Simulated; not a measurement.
A set of 12 reactions (atomization), with CCSD(T)/CBS values in kJ/mol:

```tsv
reaction	ΔE
`F[SiH](S)[GaH2]` → F• + Ga• + 4 H• + S• + Si•	2330.6
`[CH3][Ge]([NH2])([NH2])[NH2]` → C• + Ge• + 9 H• + 3 N•	4866.7
`CC(C)(Br)CBr` → 2 Br• + 4 C• + 8 H•	5214.4
`C=C1CC1(C)O` → 5 C• + 8 H• + O•	5803.6
`CO/C=C/[SiH3]` → 3 C• + 8 H• + O• + Si•	4877.3
`C[O][GaH][Br]` → Br• + C• + Ga• + 4 H• + O•	2640.3
`F[SiH2]C1[SiH2][SiH2]1` → C• + F• + 7 H• + 3 Si•	3985.7
`C[N]([SiH3])[ZnH]` → C• + 7 H• + N• + Si• + Zn (atom)	3359.8
`F[C@H]1C[C@@H]1[ZnH]` → 3 C• + F• + 5 H• + Zn (atom)	3540.7
`CC(C)P(C)C(C)C` → 7 C• + 17 H• + P•	9676.3
`[CH2]1[SiH2][SiH2][GeH2]1` → C• + Ge• + 8 H• + 2 Si•	3744.5
`N[CH2][GaH2]` → C• + Ga• + 6 H• + N•	2776.5
```

Gas-phase electronic energies from the program, PBE0-D4/def2-TZVP geometries. CBS: MP2 limit from def2 TZ/QZ plus the TZ coupled-cluster correction, frozen cores. This one scheme is used for every species, atoms too. For atomizations the MP2-based limit and the directly extrapolated one differ by several kJ/mol either way, and by 10 to 25 for some Ge, Se and Sn compounds, so smaller differences from it don't rank the levels. DFT in def2-TZVPP. No spin–orbit coupling; open shells (•) take unrestricted orbitals. Spin–orbit coupling would lower the free atoms: a little for C, F, O, S, Si; clearly for Br, Ga, Ge. For Br, Ga, Ge outer-core shells are correlated without core-valence functions, so the limit isn't a true one: a few kJ/mol of doubt a bond, and 10 to 20 or more in all where bonds break to atoms. Scalar relativity is left out up to krypton. One conformer a species, not always the lowest. Close contacts that the SMILES don't draw, and that count in the energies: H···Si 1.63 Å in `F[SiH2]C1[SiH2][SiH2]1`.

Question: Give the mean, mean absolute and largest difference (level minus CCSD(T)/CBS, kJ/mol) for: LDA (SPW92), revPBE-D4, BLYP-D4, B2PLYP, revPBE, BHLYP, CAM-B3LYP, HF/def2-SVP, MP2/def2-SVP, HF/def2-TZVPP, CCSD/def2-TZVPP, SCS-MP2/def2-QZVPP, HF/CBS(def2), MP2/CBS(def2). (Best estimate.)

Answer: the program gave:
| level | mean | mean absolute | largest |
| --- | --- | --- | --- |
| LDA (SPW92) | 609.5 | 609.5 | 1276.6 |
| revPBE-D4 | -36.4 | 45.3 | -81.4 |
| BLYP-D4 | -33.4 | 34.4 | -77.3 |
| B2PLYP | -59.5 | 59.5 | -102.5 |
| revPBE | -121.0 | 121.0 | -222.4 |
| BHLYP | -153.0 | 153.0 | -252.7 |
| CAM-B3LYP | -15.8 | 21.8 | -53.0 |
| HF/def2-SVP | -1170.1 | 1170.1 | -2312.2 |
| MP2/def2-SVP | -212.1 | 212.1 | -382.4 |
| HF/def2-TZVPP | -1191.7 | 1191.7 | -2401.3 |
| CCSD/def2-TZVPP | -168.0 | 168.0 | -325.2 |
| SCS-MP2/def2-QZVPP | 2.3 | 12.1 | -26.0 |
| HF/CBS(def2) | -1185.3 | 1185.3 | -2392.6 |
| MP2/CBS(def2) | 46.9 | 50.2 | 114.0 |

The largest T1 diagnostic in the set is 0.017, for Zn (atom) (customary mark 0.02).

CCSD(T)/CBS is a level of theory with its own doubt, and the functionals carry their triple-zeta basis error, so these figures describe this set and don't rank the functionals.

Wall-clock times of runs on species here (8 to 25 atoms): BLYP-D4/def2-TZVPP single point (12 runs), 1.2 to 3.5 s each on 2 to 4 threads, plus one NVIDIA H100 GPU for 2 of the runs; PBE-D4/def2-TZVPP single point (12 runs), 1.4 to 3.7 s each on 2 to 4 threads, plus one NVIDIA H100 GPU for 2 of the runs; PBE0-D4/def2-TZVPP single point (12 runs), 1.6 to 5.5 s each on 2 to 4 threads, plus one NVIDIA H100 GPU for 2 of the runs; MP2/def2-QZVPP single point (10 runs), 8.5 to 51 s each on 2 to 4 threads, plus one NVIDIA H100 GPU for 2 of the runs; PBE0-D4/def2-TZVP relaxation (12 runs), 11 to 99 s each on 2 to 4 threads, plus one NVIDIA H100 GPU for 2 of the runs; CCSD(T)/def2-TZVPP single point (10 runs), 12 s to 20 min each on 2 to 4 threads, plus one NVIDIA H100 GPU for 2 of the runs. They ran on various AMD EPYC, Arm Neoverse and Intel Xeon processors. The hosts and some GPUs were shared, and the program was a development build.
